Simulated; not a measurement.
Reactions of C2H5ClGeO (`[CH3][GeH]([Cl])[CH]=O`).

Isolated molecules relaxed with PBE0-D4/def2-TZVP; ΔE leaves out vibrations. CCSD(T)/CBS is the MP2 limit (def2-TZVPP, def2-QZVPP) plus CCSD(T) − MP2 in def2-TZVPP, frozen cores. This one scheme is used for every species, atoms too. Double bonds are as drawn, so ΔE can hold a change between cis and trans. DFT in def2-TZVPP. B3LYP here is the variant with VWN-RPA as its local correlation; programs differ in this. Open shells (•) are unrestricted, without spin–orbit coupling. Spin–orbit coupling would lower the free atoms: a little for C, Cl, O; clearly for Ge. For Ga, Ge, Se outer-core shells are correlated without core-valence functions, so the limit isn't a true one: a few kJ/mol of doubt a bond, and 10 to 20 or more in all where bonds break to atoms. Scalar relativity is left out up to krypton. One conformer a species, not always the lowest.

```tsv
reaction	B3LYP-D4 (kcal/mol)	MP2/CBS(def2) (kcal/mol)
`[CH3][GeH]([Cl])[CH]=O` + `CC[SiH]` → `O=[CH][GeH2][Cl]` + `CC(C)[SiH]`	11.2	10.5
`[CH3][GeH]([Cl])[CH]=O` + H₂ → `[CH3][GeH2][Cl]` + `C=O`	-7.8	-7.7
`[CH3][GeH]([Cl])[CH]=O` + `[F][GaH][SeH]` → `[CH3][GeH]([Cl])[SeH]` + `O=[CH][GaH][F]`	11.3	12.0
`[CH3][GeH]([Cl])[CH]=O` → `[OH][Ge@@H]1[CH2][C@@H]1Cl`	39.0	29.9
`[CH3][GeH]([Cl])[CH]=O` + NH₃ → `[CH3][GeH]([NH2])[Cl]` + `C=O`	-7.9	-9.6
`[CH3][GeH]([Cl])[CH]=O` + `C/C=C/Cl` → `[CH3][GeH]([Cl])[Cl]` + `C/C=C/C=O`	-41.1	-42.2
`[CH3][GeH]([Cl])[CH]=O` + CH₃SH → `C[S][GeH]([CH3])[Cl]` + `C=O`	-15.1	-17.8
`[CH3][GeH]([Cl])[CH]=O` → 2 C• + Cl• + Ge• + 5 H• + O•	862.7	884.2
`[CH3][GeH]([Cl])[CH]=O` + `CC(=O)[SeH]` → `C[Se]C(C)=O` + `O=[CH][GeH2][Cl]`	10.2	11.1
`[CH3][GeH]([Cl])[CH]=O` + H₂S → `[CH3][GeH]([SH])[Cl]` + `C=O`	-16.3	-18.4
```

Question: Give the CCSD(T)/CBS values in the same order. (Best estimate.)

Answer: Computed: 11.5, -8.6, 12.2, 32.8, -8.9, -40.7, -16.1, 867.6, 11.0, -17.0 kcal/mol.

Largest T1 diagnostic: 0.016, for `O=[CH][GaH][F]`.

Wall-clock times of runs on species here (2 to 12 atoms): PBE0-D4/def2-TZVPP single point (22 runs), 0.05 to 4.9 s each on 2 to 4 threads, plus one NVIDIA H100 GPU for one of the runs; PBE0-D4/def2-TZVP vibrational analysis (19 runs), 0.15 s to 3.9 min each on 2 to 4 threads, plus one NVIDIA H100 GPU for 2 of the runs. They ran on various AMD EPYC, Arm Neoverse and Intel Xeon processors (where recorded). Some hosts and some GPUs were shared, so the times are rough. The program was a development build.
